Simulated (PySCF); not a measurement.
C3H6BBr. Atoms are numbered in the order given.

```xyz
11

B      0.3025    -0.5541     0.0000
Br    -0.2046     1.3132     0.0000
C      1.8314    -0.8799     0.0000
H      2.0648    -1.9541     0.0000
H      2.3124    -0.4179     0.8783
H      2.3124    -0.4179    -0.8783
C     -0.8569    -1.5814     0.0000
C     -0.6476    -2.9084     0.0000
H     -1.8931    -1.2233     0.0000
H     -1.4707    -3.6312     0.0000
H      0.3627    -3.3310     0.0000
```

The structure is a stationary point at PBE0-D3(BJ)/def2-SVP. One conformer was computed; it need not be the lowest.

These are CAM-B3LYP/def2-TZVP in PySCF values and carry that method's errors.

Atomic charges (e):

```json
[
 {"atom": "B1", "meta-Löwdin": "0.19", "IAO": "0.22"},
 {"atom": "Br2", "meta-Löwdin": "___", "IAO": "-0.08"},
 {"atom": "C3", "meta-Löwdin": "-0.45", "IAO": "-0.57"},
 {"atom": "H4", "meta-Löwdin": "0.11", "IAO": "0.14"},
 {"atom": "H5", "meta-Löwdin": "0.14", "IAO": "0.17"},
 {"atom": "H6", "meta-Löwdin": "0.14", "IAO": "0.17"},
 {"atom": "C7", "meta-Löwdin": "___", "IAO": "-0.27"},
 {"atom": "C8", "meta-Löwdin": "___", "IAO": "-0.22"},
 {"atom": "H9", "meta-Löwdin": "0.12", "IAO": "0.15"},
 {"atom": "H10", "meta-Löwdin": "___", "IAO": "0.15"},
 {"atom": "H11", "meta-Löwdin": "___", "IAO": "0.14"}
]
```

Q: Fill in the missing entries. (Estimate from the structure and the level; the computed values follow.)

A: 
- Br2, meta-Löwdin: -0.12
- C7, meta-Löwdin: -0.21
- C8, meta-Löwdin: -0.17
- H10, meta-Löwdin: 0.12
- H11, meta-Löwdin: 0.12

Computed Mayer and Wiberg (Löwdin basis) orders of the bonds:
| bond | Mayer | Wiberg |
|---|---|---|
| B1–Br2 | 1.31 | 1.96 |
| B1–C3 | 1.04 | 1.34 |
| C3–H4 | 0.96 | 0.86 |
| C3–H5 | 0.94 | 0.85 |
| C3–H6 | 0.94 | 0.85 |
| B1–C7 | 1.10 | 1.26 |
| C7–C8 | 1.80 | 2.07 |
| C7–H9 | 0.96 | 0.80 |
| C8–H10 | 0.97 | 0.89 |
| C8–H11 | 0.96 | 0.88 |
